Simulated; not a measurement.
**Abstraction of Cl: SnCl4 + C2HF2 → SnCl3 + C2HClF2**

Species: SnCl4 (tin tetrachloride) `[Cl][Sn]([Cl])([Cl])[Cl]`, singlet; C2HF2 `F/[C]=C\F`, doublet; SnCl3 `[Cl][Sn]([Cl])[Cl]`, doublet; C2HClF2 `F/C=C(\F)Cl`, singlet. A radical takes Cl: the energy is the difference in strength between the Sn–Cl bond broken and the C–Cl bond made.

Shapes, held fixed at every level: PBE0-D4/def2-TZVP. Programs: an electronic-structure code. Electronic energies: no zero-point or thermal term.

| level | kind | ΔE (kJ/mol) | core time (sum over the molecules) |
| --- | --- | --- | --- |
| HF/def2-SVP | Hartree–Fock | -0.5 | – |
| HF/def2-TZVPP | Hartree–Fock | -0.2 | – |
| B3LYP-D4/def2-TZVPP | global hybrid | -69.2 | 51 s |
| BHLYP-D4/def2-TZVPP | global hybrid | -49.0 | 50 s |
| wB97M-V/def2-TZVPP | range-separated hybrid | -65.2 | 2.1 min |
| wB97X-V/def2-TZVPP | range-separated hybrid | -55.3 | 86 s |
| B2PLYP/def2-TZVPP | double hybrid | -64.5 | 63 s |

B2PLYP/def2-TZVPP gives ΔE = -64.5 kJ/mol; the levels span -69.2 to -0.2. The median of the levels is -55.3. No measured value is set beside it here. Spin contamination: C2HF2 (⟨S²⟩ up to 0.94). Open shells run unrestricted. For atoms past krypton def2 sets carry core potentials with scalar relativity. Outer-core shells of Sn are correlated, in sets that cover them unevenly. Core time is wall time times threads, on shared x86 and Arm servers, and rough.

Timing: 31 timed runs behind this (inputs of 4 to 6 atoms) took 0.95 to 95 s of wall time each (median 4.7 s), on 2 to 4 threads of Arm Neoverse V1 or Arm Neoverse V2 (where recorded). Among them: BHLYP-D4/def2-TZVPP single point (4 runs), 0.95 to 6 s each; PBE0-D4/def2-TZVP vibrational analysis (3 runs), 32 to 53 s each. Each time covers all that its run computed. Some hosts were shared, and the program was a development build.
